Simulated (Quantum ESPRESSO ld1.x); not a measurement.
The numbers below are computed, except where a source is named.
Cf4+, 94 electrons, occupied as [Rn] 5f7 7s1 (not the ground configuration). Level of theory: Dirac Kohn-Sham, B86b exchange with PBE correlation, spin-unpolarised, spherical densities, point nucleus; open shells fill j = l - 1/2 first (ld1.x of Quantum ESPRESSO 7.5).

X-ray form factor f0, the Fourier transform of the density (f0(0) = 94):

sin(theta)/lambda (1/angstrom)  f0 (electrons)
0.05                                    93.085
0.1                                     90.547
0.15                                    86.879
0.2                                     82.618
0.25                                    78.172
0.3                                     73.803
0.4                                     65.821
0.5                                     59.121
0.6                                     53.582
0.8                                     44.923
1                                       38.377
1.25                                    32.081
1.5                                     27.063
2                                       19.689

Timing: the run behind this took 1 s of wall time on one thread (processor not recorded).
